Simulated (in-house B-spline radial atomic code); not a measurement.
# RPA and G0W0 on LC-wPBE: the copernicium ion Cn⁵⁺

Configuration [Rn] 5f14 6d5 7s2, highest spin, mean-field start LC-wPBE. Computed with a B-spline radial code for spherical atoms: all electrons, scalar-relativistic (spin-free one-electron X2C), finite nucleus, each spin shell either full or empty, empty states to l = 9 with an (l + 1/2)⁻⁴ tail; G0W0 by contour deformation at full frequency.

The configuration is carried over from the isoelectronic series.

Without the two-electron picture change, the correlation of inner shells comes somewhat too large for so heavy an element.

Command:
```bash
python run_gw.py task.json out
```
Settings (radii: box in bohr, nucleus in fm):
```
Z                        112
electrons                107
configuration            [Rn] 5f14 6d5 7s2
hamiltonian              x2c
method                   lc_wpbe
lmax                     9
rms_radius               6.07159
spin_polarised           True
box_radius               10.43
intervals                66
ion_configuration        [Rn] 5f14 6d5 7s1
```

Cost of the run: 27 s on 1 thread of Intel(R) Xeon(R) Platinum 8375C CPU @ 2.90GHz (shared host).

Energies (hartree):

| term | value |
| --- | --- |
| mean-field total | -47020.36669 |
| Hartree-Fock functional on these orbitals | -47003.58925 |
| direct second order | -11.74 |
| second-order exchange | 2.8298 |
| SOSEX correction | 2.6962 |

**Question.** What is the RPA correlation energy, and what remains with SOSEX?

**Answer.** RPA gives -10.458 hartree (-2.66 eV per electron); RPA + SOSEX gives -7.7622, and the second-order doubles -8.9103 hartree (no singles). SOSEX takes back 26 % of the RPA value.

Quasi-particle levels (eV):

| level | occupied | mean field | Σx - vxc | Σc | QP weight | G0W0 |
| --- | --- | --- | --- | --- | --- | --- |
| 7s down | yes | -64.88 | 1.47 | ? | ? | ? |
| 7s up | yes | -67.82 | -0.22 | -1.57 | 0.951 | -69.61 |
| 6d down | no | -61.95 | 4.48 | -3.57 | 0.849 | -61.04 |

G0W0 = mean field + (Σx - vxc) + Σc, with Σc (partial-wave tail included) taken at the quasi-particle energy. Only the outer levels were computed. Levels of low weight are left out.

**Question.** Where does G0W0 put 7s down?

**Answer.** At -66.21 eV, with Σc = -2.80 eV and a quasi-particle weight of 0.939.

**Question.** What does it cost to remove one electron (to [Rn] 5f14 6d5 7s1) by differences of total energies, each species on its own start (correlation terms add to the Hartree-Fock functional)?

**Answer.** LC-wPBE 65.65 eV, Hartree-Fock functional 63.12 eV, + RPA 65.88 eV, + RPA + SOSEX 65.30 eV, + second order 66.55 eV.
